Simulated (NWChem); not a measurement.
```tsv
	SMILES	formula	geometry optimised at
A	C/N=C\[SiH2]F	C2H6FNSi	B3LYP/6-31G* (spherical d)
B	F[C@@H]1C[C@H]1F	C3H4F2	B3LYP/6-31G* (spherical d)
C	O[C@H]1CO[SiH2]1	C2H6O2Si	B3LYP/6-31G* (spherical d)
D	C=CC(F)F	C3H4F2	B3LYP/6-31G* (spherical d)
```

Question: Rank by solvation free energy in water, lowest first, as NWChem gives it at B3LYP/6-31G* with SMD on gas-phase geometries. Flexible species stand in one conformer each, which need not be the lowest.

Answer: C (-7.0 kcal/mol), A (-2.4 kcal/mol), B (-1.0 kcal/mol), D (0.1 kcal/mol)
